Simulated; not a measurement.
Someone meant to run HF/6-31G on C₂H₇OSi, doublet, geometry from GFN2-xTB.

The program was given this input:
Input:
```yaml
crystal:
  periodic: [false, false, false]
  atoms:
    - {symbol: C, position: [1.55954224, -0.85483146, -0.06057851]}
    - {symbol: Si, position_ang: [-0.00409954, 0.11042766, 0.41990388]}
    - {symbol: C, position_ang: [-1.61548157, -0.77735125, -0.08781307]}
    - {symbol: O, position_ang: [0.14749450, 1.52106607, -0.41685221]}
    - {symbol: H, position_ang: [2.45557952, -0.30805525, 0.21258839]}
    - {symbol: H, position_ang: [1.59245114, -1.82297485, 0.42837687]}
    - {symbol: H, position_ang: [1.58487872, -1.01660238, -1.13671739]}
    - {symbol: H, position_ang: [-1.65077682, -0.90745530, -1.16930641]}
    - {symbol: H, position_ang: [-2.49888187, -0.21755192, 0.20663270]}
    - {symbol: H, position_ang: [-1.68428893, -1.75985196, 0.36611303]}
    - {symbol: H, position_ang: [-0.58588832, 2.11107204, -0.56117454]}
basis:
  gaussian:
    orbitals: 6-31G
hamiltonian:
  xc: hf
magnetization: {spin_polarized: true, initial_magnetization: 1}
```

The log (banner, timings and long lists left out):

```
Error: invalid value for `crystal.atoms`: an atom of a molecule in open space has symbol and position_ang alone
```

Q: Find the mistake and give the fix.

A: position was typed without its unit. The program stops before any SCF cycle: `Error: invalid value for 'crystal.atoms': an atom of a molecule in open space has symbol and position_ang alone`. Mend: position_ang.
```diff
   atoms:
-    - {symbol: C, position: [1.55954224, -0.85483146, -0.06057851]}
+    - {symbol: C, position_ang: [1.55954224, -0.85483146, -0.06057851]}
```
The mended run converges to -443.50542 Eh.
